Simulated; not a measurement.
Program: an electronic-structure code. Geometries: PBE0-D4/def2-TZVP. ΔE: electronic, gas phase. CCSD(T)/CBS adds triple-zeta CCSD(T) − MP2 to the extrapolated MP2 energy (def2 sets, frozen cores). This one scheme is used for every species. Functionals use def2-TZVPP. B3LYP here is the variant with VWN-RPA as its local correlation; programs differ in this. One conformer a species, not always the lowest.

Consider the formal exchange of groups at the Si–N bond: `N[SiH](Cl)O[SiH3]` + `CC` → `CC[SiH](Cl)O[SiH3]` + NH₃.

`N[SiH](Cl)O[SiH3]`:

Cartesian coordinates in Å:
```
N -0.851 1.960 -0.711
Si 0.094 0.571 -0.912
Cl -0.832 -0.953 -1.967
O 0.437 -0.032 0.553
Si 0.583 -1.445 1.379
H -1.646 1.958 -0.093
H -0.980 2.597 -1.480
H 1.301 0.917 -1.684
H 1.202 -1.126 2.688
H -0.754 -2.051 1.593
H 1.446 -2.395 0.634
```

`CC`:

```xyz
8

C     0.583    0.487   -0.015
C    -0.583   -0.487    0.015
H     0.357    1.360   -0.632
H     0.828    0.848    0.986
H     1.482    0.020   -0.425
H    -0.357   -1.360    0.632
H    -0.828   -0.848   -0.986
H    -1.482   -0.020    0.425
```

`CC[SiH](Cl)O[SiH3]`:

Cartesian coordinates in Å:
```
C 1.914 0.875 0.314
C 1.107 0.108 1.357
Si -0.262 -0.924 0.653
Cl 0.533 -2.345 -0.618
O -1.285 0.013 -0.196
Si -2.226 0.090 -1.539
H 1.279 1.556 -0.257
H 2.701 1.472 0.782
H 2.391 0.196 -0.396
H 1.753 -0.555 1.942
H 0.647 0.798 2.075
H -1.016 -1.664 1.691
H -3.154 -1.068 -1.587
H -3.004 1.351 -1.464
H -1.378 0.096 -2.757
```

NH₃:

Z-matrix (Å, degrees):
```
N
H 1 1.013
H 1 1.013 2 107.1
H 1 1.013 2 107.1 3 -114.5
```

```json
{"level": "B97M-V", "ΔE (kJ/mol)": "67.0", "difference from CCSD(T)/CBS": "2.8"}
{"level": "PBE0-D4", "ΔE (kJ/mol)": "61.7", "difference from CCSD(T)/CBS": "-2.5"}
{"level": "B3LYP-D4", "ΔE (kJ/mol)": "66.0", "difference from CCSD(T)/CBS": "1.8"}
{"level": "BHLYP-D4", "ΔE (kJ/mol)": "70.0", "difference from CCSD(T)/CBS": "5.8"}
{"level": "PBE-QIDH", "ΔE (kJ/mol)": "66.8", "difference from CCSD(T)/CBS": "2.6"}
{"level": "BLYP", "ΔE (kJ/mol)": "72.0", "difference from CCSD(T)/CBS": "7.8"}
{"level": "PBE0", "ΔE (kJ/mol)": "66.3", "difference from CCSD(T)/CBS": "2.1"}
{"level": "r2SCANh", "ΔE (kJ/mol)": "69.0", "difference from CCSD(T)/CBS": "4.8"}
{"level": "HF/def2-SVP", "ΔE (kJ/mol)": "77.8", "difference from CCSD(T)/CBS": "13.6"}
{"level": "CCSD/def2-SVP", "ΔE (kJ/mol)": "65.5", "difference from CCSD(T)/CBS": "1.3"}
{"level": "CCSD(T)/def2-SVP", "ΔE (kJ/mol)": "63.4", "difference from CCSD(T)/CBS": "-0.8"}
{"level": "HF/def2-TZVPP", "ΔE (kJ/mol)": "81.9", "difference from CCSD(T)/CBS": "17.7"}
{"level": "MP2/def2-TZVPP", "ΔE (kJ/mol)": "64.8", "difference from CCSD(T)/CBS": "0.6"}
{"level": "CCSD/def2-TZVPP", "ΔE (kJ/mol)": "66.7", "difference from CCSD(T)/CBS": "2.5"}
{"level": "MP2/def2-QZVPP", "ΔE (kJ/mol)": "65.0", "difference from CCSD(T)/CBS": "0.8"}
{"level": "SCS-MP2/def2-QZVPP", "ΔE (kJ/mol)": "67.9", "difference from CCSD(T)/CBS": "3.7"}
{"level": "CCSD(T)/CBS", "ΔE (kJ/mol)": "64.2", "difference from CCSD(T)/CBS": "0"}
```

Largest T1 diagnostic among the species: 0.010.

In def2-TZVPP, CCSD(T) changes the Hartree–Fock value by −17.6 kJ/mol (the triples alone add −2.4 kJ/mol) and MP2 changes it by −17.1 kJ/mol. Leaving LDA and LC-ωPBE aside and taking each functional with its dispersion term where it has one, the values, not all of them listed here, spread over 13.8 kJ/mol, from revPBE-D4 to B2PLYP.

CCSD(T)/CBS has its own doubt, a few kJ/mol and more with outer-core shells, so smaller differences from it don't rank the levels.

Wall times of runs on species here (4 to 15 atoms): revPBE-D4/def2-TZVPP single point (4 runs), 0.56 to 3.7 s each on 2 threads, plus one NVIDIA H100 GPU for 2 of the runs; BHLYP-D4/def2-TZVPP single point (4 runs), 0.65 to 3.2 s each on 2 threads, plus one NVIDIA H100 GPU for 2 of the runs; PBE-D4/def2-TZVPP single point (4 runs), 0.75 to 4 s each on 2 threads, plus one NVIDIA H100 GPU for 2 of the runs; LC-wPBE/def2-TZVPP single point (3 runs), 0.75 to 4.1 s each on 2 threads, plus one NVIDIA H100 GPU for 2 of the runs; PBE0-D4/def2-TZVP relaxation (4 runs), 2.4 s to 3 min each on 2 threads, plus one NVIDIA H100 GPU for 2 of the runs; CCSD(T)/def2-QZVPP single point (2 runs), 10 s to 4.8 min each on 2 threads. The processor was AMD EPYC 7R13 (where recorded). Some hosts and some GPUs were shared with other jobs. The program was a development build.
